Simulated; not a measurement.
Reactions of `OC=C[SiH2][SiH3]`.

Isolated molecules relaxed with PBE0-D4/def2-TZVP; ΔE leaves out vibrations. CCSD(T)/CBS is the MP2 limit (def2-TZVPP, def2-QZVPP) plus CCSD(T) − MP2 in def2-TZVPP, frozen cores. This one scheme is used for every species, atoms too. Double bonds are as drawn, so ΔE can hold a change between cis and trans. No spin–orbit coupling; open shells (•) take unrestricted orbitals. Spin–orbit coupling would lower the free atoms: a little for C, O, Si. One conformer a species, not always the lowest.

Problem. Order these by ΔE at CCSD(T)/CBS, lowest first. (An estimate is asked.)
A. `O/C=C/[SiH2][SiH3]` + `SS` → `[SiH3]SS` + `O/C=C/[SiH3]`
B. `O/C=C/[SiH2][SiH3]` + BH₃ → `B[SiH2]/C=C/O` + SiH₄
C. `O/C=C/[SiH2][SiH3]` + `C[SiH]1B[SiH2]1` → `C[SiH]1[SiH2]B1[SiH3]` + `O/C=C/[SiH3]`
D. `O/C=C/[SiH2][SiH3]` + CH₃OH → `CO/C=C/O` + `[SiH3][SiH3]`
E. `O/C=C/[SiH2][SiH3]` → 2 C• + 8 H• + O• + 2 Si•
F. `O/C=C/[SiH2][SiH3]` + `CCB(O)S` → `CCB(S)O[SiH3]` + `O/C=C/[SiH3]`
G. `O/C=C/[SiH2][SiH3]` + H–F → `O/C=C\F` + `[SiH3][SiH3]`
H. `O/C=C/[SiH2][SiH3]` + H₂ → `C=C[SiH2][SiH3]` + H₂O

Solution. F (-90.7 kJ/mol), H (-76.3 kJ/mol), A (-61.5 kJ/mol), C (-25.9 kJ/mol), B (+23.0 kJ/mol), D (+81.7 kJ/mol), G (+94.3 kJ/mol), E (+4563.2 kJ/mol).

Largest T1 diagnostic: 0.013, for `B[SiH2]/C=C/O`.

Wall-clock times of runs on species here: CCSD(T)/def2-TZVPP single point (19 runs), 0.1 s to 12 min each. They ran on 2 to 4 threads of various AMD EPYC, Arm Neoverse and Intel Xeon processors (where recorded), plus one NVIDIA H100 GPU for one of the runs. Some shared hosts and GPUs; development build.
